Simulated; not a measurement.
C2H4Si2, SMILES `C#C[Si][SiH3]` (charge 0, multiplicity 1).

Cartesian coordinates (Å):
SMILES: C#C[Si][SiH3]
```xyz
8

C      2.2430     0.7394     0.4218
C      1.4954    -0.1998     0.2281
Si     0.4912    -1.6973    -0.0422
Si    -1.4686    -0.3386    -0.2655
H      2.8959     1.5653     0.5909
H     -2.7061    -1.1266    -0.5246
H     -1.6704     0.4429     0.9880
H     -1.2804     0.6146    -1.3965
```
Charge 0, multiplicity 1.

### Question
Give the natural occupations of the active orbitals, the CASSCF energy and the corrected energy for frozen-core SC-NEVPT2@CASSCF(6e,6o)/cc-pVTZ // PBE0-D3(BJ)/def2-TZVP run with an electronic-structure code.

### Answer

```yaml
natural_occupations: 1.98, 1.94, 1.94, 0.06, 0.06, 0.02
CASSCF energy: -655.9599 Ha
corrected_energy: -656.3636 Ha
```
